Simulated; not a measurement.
Starting geometry of a relaxation: NbH4, start shape: square planar.

```xyz
5

Nb     0.0000     0.0000     0.0000
H      2.0035     0.0000     0.0000
H      0.0000     2.0035     0.0000
H     -2.0035     0.0000     0.0000
H      0.0000    -2.0035     0.0000
```
Charge 0, spin multiplicity 2.

Calculation: PBE0-D3(BJ)/def2-TZVP with def2 ECPs, unrestricted.

After 8 energy evaluations the energy has fallen by 75.9 kcal/mol and the intended bonds are there, in a shape that is four-coordinate with largest angles of 118° and 118°. The end point (C4v): saddle of order 2, 173i, 173i cm⁻¹. The lowest imaginary mode moves mainly H3, H5, H4, H2.
Pushed off the saddle, the structure relaxes by a further 13.9 kcal/mol and now the bonds are those of the previous point, in a shape that is tetrahedral (now against before: sorted bond angles differing by up to 37°). The end point (D2d): minimum.

Final geometry:
```xyz
5

Nb     0.0508    -0.0006     0.0000
H      0.8856    -0.0562    -1.5469
H      0.4609     1.4552     0.8970
H     -1.6938     0.0498    -0.2143
H      0.5510    -1.4482     0.8641
```

At the end point <S²> = 0.76. Spin–orbit coupling is left out, which matters for heavy atoms. The multiplicity was held at 2; other spin states were not compared, and one may lie lower. At the first point: The run left the plane of its flat start without a push: numerical noise or an electronic solution of lower symmetry broke it. Bonds are judged by distance (1.2 times the sum of covalent radii, 1.32 for bridging hydrogen, 1.5 where pieces are held stiffly; atoms across a flat four-ring of two O, N, S or halogen bridges, and doubly bridged s-block atoms, are not joined).
